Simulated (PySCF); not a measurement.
H2B, charge +1, singlet, geometry from GFN2-xTB (a state made from the parent by changing its charge).

The PySCF input:
```python
from pyscf import gto, scf, cc

mol = gto.Mole()
mol.atom = '''
    B     0.000000    0.000000    0.000000
    H    -0.000000   -0.000000   -1.175355
    H     0.000000    0.000000    1.175355
'''
mol.basis = 'def2-svp'
mol.charge = 1
mol.spin = 0
mol.verbose = 4
mol.build()

mf = scf.RHF(mol)
mf.kernel()

mycc = cc.CCSD(mf, frozen=2)
mycc.kernel()
et = mycc.ccsd_t()
print('E(CCSD(T)) = %.10f' % (mycc.e_tot + et))
```

Task: Predict the SCF-reference Mulliken (on the basis functions themselves) charges in atom order from PySCF with CCSD(T)/def2-SVP.

Result: B1 0.68, H2 0.16, H3 0.16

Task: What MP2 correlation energy does this CCSD(T)/def2-SVP run give? Its frozen=2 freezes a B–H bonding orbital as well as the B 1s core, so only one valence electron pair is correlated.

Result: -0.0159 Eh
